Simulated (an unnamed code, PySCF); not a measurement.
Caution, from a PySCF single point (B3LYP-D3(BJ)/def2-TZVPD) at this geometry: the highest occupied level lies above zero, so the state may not be bound. This singlet lies 1.20 eV below the relaxed triplet at the level B3LYP-D3(BJ)/def2-TZVPD // B3LYP-D3(BJ)/def2-SVPD (PySCF).

A geometry relaxed with the unnamed code with B3LYP-D3(BJ)/def2-SVPD, charge -1, multiplicity 1:

```xyz
6

F      1.8936     0.2961     0.2820
B      1.0115    -0.6496    -0.2561
H     -1.2793    -0.6833    -0.4362
H     -0.5218     0.9441    -0.5636
C     -0.4696    -0.0444    -0.0557
H     -0.6344     0.1372     1.0295
```

Q: Write the SMILES of this molecule.

A: `C[B-]F`
